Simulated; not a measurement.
The numbers below are computed, except where a source is named.
Problem. The hassium ion Hs4+, configuration [Rn] 5f14 6d4 (the NIST ground configuration). Code: a radial shooting solver on a logarithmic mesh with Libxc functionals. Model: Dirac Kohn-Sham, BLYP, spin-unpolarised, spherical densities, point nucleus; open shells fill j = l - 1/2 first. Some entries of the table are withheld. Estimate them.

orbital  occ.  eigenvalue (Ry)  <r^2> (bohr^2)  r(max) (bohr)
1s1/2       2        -12829.31       0.0001581       0.005743
2s1/2       2        -2563.374        0.002267        0.03694
2p1/2       2        -2480.468        0.001494        0.02477
2p3/2       4        -1828.612        0.002647        0.03612
3s1/2       2        -681.0799         0.01492         0.1060
3p1/2       2        -644.2217         0.01317        0.09701
3p3/2       4        -487.8497         0.01917         0.1191
3d3/2       4        -434.9533         0.01409        0.09031
3d5/2       6        -407.1577         0.01562        0.09580
4s1/2       2        -192.1876         0.06739         0.2348
4p1/2       2        -175.0105         0.06599         0.2298
4p3/2       4        -131.1272         0.09058         0.2706
4d3/2       4              (1)         0.08661         0.2567
4d5/2       6              (2)         0.09372         0.2674
4f5/2       6        -64.93277         0.08153         0.2199
4f7/2       8        -62.81419         0.08469         0.2244
5s1/2       2        -49.93097          0.2651         0.4706
5p1/2       2        -42.56246          0.2785         0.4775
5p3/2       4        -30.38812          0.3809         0.5558
5d3/2       4        -20.03043          0.4396            (3)
5d5/2       6        -18.28316          0.4777            (4)
6s1/2       2        -10.75081             (5)         0.9526
6p1/2       2         -8.29386           1.372          1.012
5f5/2       6         -6.34270          0.7357         0.6644
5f7/2       8         -6.01186          0.7745         0.6781
6p3/2       4         -6.00342           2.013          1.213
6d3/2       4         -3.31063           3.386          1.485
6d5/2       0         -3.12041           3.742          1.563

Solution. 
(1) 4d3/2 eigenvalue (Ry): -105.7011
(2) 4d5/2 eigenvalue (Ry): -98.38305
(3) 5d3/2 r(max) (bohr): 0.5785
(4) 5d5/2 r(max) (bohr): 0.6013
(5) 6s1/2 <r^2> (bohr^2): 1.166

Cost: the run behind this took 0.28 s of wall time on one thread (processor not recorded).
